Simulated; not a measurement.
Species: Bh3+. Configuration: [Xe] 4f14 5d10 5f14 6s1 6p6 6d4 7s1 (not the ground configuration). All-electron calculation, Dirac Kohn-Sham, BLYP, spin-unpolarised, spherical densities, point nucleus; open shells are shared between the two j in proportion to 2j + 1. Program: a radial shooting solver on a logarithmic mesh with Libxc functionals.

X-ray form factor f0, the Fourier transform of the density (f0(0) = 104):

sin(theta)/lambda (1/angstrom),f0 (electrons)
0.05,102.988
0.1,100.177
0.15,96.123
0.2,91.437
0.25,86.588
0.3,81.850
0.4,73.150
0.5,65.648
0.6,59.288
0.8,49.412
1,42.322
1.25,35.891
1.5,30.928
2,23.109

The calculation behind this took 0.19 s (wall time) on one thread (processor not recorded).
